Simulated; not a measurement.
`C[Si](F)(Cl)C#N` + H₂O → `C[Si](O)(F)Cl` + `C#N` at 400 K and 1 bar (formal hydrolysis of the Si–C bond).

Isolated molecules relaxed with PBE0-D4/def2-TZVP; ΔE leaves out vibrations. CCSD(T)/CBS adds triple-zeta CCSD(T) − MP2 to the extrapolated MP2 energy (def2 sets, frozen cores). This one scheme is used for every species. Each species was taken in one conformer, which may not be the lowest.

```tsv
species	CCSD(T)/CBS energy (Eh)	H − E (kJ/mol)	S (J/(mol·K))
`C[Si](F)(Cl)C#N`	-981.39630	167.8	399.1
H₂O	-76.37941	69.8	198.6
`C[Si](O)(F)Cl`	-964.48585	180.5	379.1
`C#N`	-93.32098	56.1	211.9
```

H − E and S are ideal-gas, rigid-rotor, harmonic terms from PBE0-D4/def2-TZVP, for one conformer and one mirror image of each species. 1 Eh = 2625.50 kJ/mol, R = 8.31446 J/(mol·K).

Task: By hand: ΔE, ΔH, ΔS and ΔG.

Result: ΔE = (-964.48585) + (-93.32098) − (-981.39630) − (-76.37941) = -0.03112 Eh = -81.7 kJ/mol. Δ(H − E) = 180.5 + 56.1 − 167.8 − 69.8 = -1.0, so ΔH = -82.7 kJ/mol. ΔS = 379.1 + 211.9 − 399.1 − 198.6 = -6.7 J/(mol·K). ΔG = -82.7 − 400 × (-6.7)/1000 = -80.0 kJ/mol.

Task: By hand: the equilibrium constant, and the temperature at which ΔG would vanish if ΔH and ΔS stayed fixed.

Result: log₁₀ K = −ΔG/(RT ln 10) = 10.4. ΔG = 0 at ΔH/ΔS = 12343 K, far beyond where these terms or the molecules hold.

The number of gas molecules stays the same, so ΔS is small and ΔH decides. A doubt of 5 kJ/mol in ΔE shifts log₁₀ K by 0.7 here. Other conformers and mirror images would add mixing entropy, several J/(mol·K) or more a flexible species. These are equilibria of isolated gas molecules and say nothing of rates. Largest T1 diagnostic: 0.014 (customary marks: 0.02 for closed shells, 0.045 for open ones).

Wall times of runs on species here (3 to 9 atoms): PBE0-D4/def2-TZVP relaxation (4 runs), 0.8 to 26 s each on 2 to 4 threads, plus one NVIDIA H100 GPU for one of the runs; PBE0-D4/def2-TZVP vibrational analysis (4 runs), 0.8 s to 1.8 min each on 2 to 4 threads, plus one NVIDIA H100 GPU for one of the runs. The processor was AMD EPYC 7R13 (where recorded). Some hosts and some GPUs were shared with other jobs. The program was a development build.
